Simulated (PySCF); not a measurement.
**A survey of ²⁹Si NMR shifts**

[PySCF 2.14.0 with density-fitted response routines: geometry: GFN2-xTB; shieldings: GIAO PBE0/pcSseg-1; in vacuum; rapidly exchanging positions averaged; relativity neglected; one computed conformer]

Shieldings were converted by a linear fit to measured shifts: ²⁹Si (scatter 8.9 ppm rms, 25.8 ppm with the 6 outliers that the fit left out vs TMS, solution or neat liquid). A few per cent of atoms miss by over 2 rms, more outside the fitted compound classes.

**Question.** Give the ²⁹Si shifts of `CC(C)[C@@H]1C[SiH2]O[Si@H]1Cl`, `CS[Si@@H]1CC[C@H]1F`, `C=C(Cl)[SiH2]OC[SiH](C)C`.

**Answer.** 
| compound | environment | δ (ppm) |
| --- | --- | --- |
| [CH3:1][CH:2]([CH3:3])[C@@H:4]1[CH2:5][SiH2:6][O:7][Si@H:8]1[Cl:9] | Si8: silicon bonded to C, Cl, O, H, in a 5-membered ring | 3.4 |
| [CH3:1][CH:2]([CH3:3])[C@@H:4]1[CH2:5][SiH2:6][O:7][Si@H:8]1[Cl:9] | Si6: silicon bonded to C, O, 2 H, in a 5-membered ring | -11.9 |
| CS[Si@@H]1CC[C@H]1F | silicon bonded to 2 C, S, H, in a 4-membered ring | 7.1 |
| [CH2:1]=[C:2]([Cl:3])[SiH2:4][O:5][CH2:6][SiH:7]([CH3:8])[CH3:9] | Si7: silicon bonded to 3 C, H | -23.4 |
| [CH2:1]=[C:2]([Cl:3])[SiH2:4][O:5][CH2:6][SiH:7]([CH3:8])[CH3:9] | Si4: silicon bonded to C, O, 2 H | -37.2 |

**Question.** Match the shifts 3.1, -40.6, -76.9 ppm to `Cl[Si](Cl)(Cl)Cl`, `CCn1ncc([SiH3])n1`, `COC(=O)COC(=S)O[SiH3]`.

**Answer.** 3.1: Cl[Si](Cl)(Cl)Cl (silicon bonded to 4 Cl); -40.6: COC(=O)COC(=S)O[SiH3] (silicon bonded to O, 3 H); -76.9: CCn1ncc([SiH3])n1 (silicon bonded to C, 3 H).

Cost: 6 timed runs behind this (PBE0/pcSseg-1 NMR shielding; inputs of 5 to 22 atoms) took 9.1 s to 2.3 min of wall time each (median 58 s), on one thread of Arm Neoverse N1 or Intel Xeon at 2.7 GHz (where recorded). Some hosts were shared, so the times are rough.
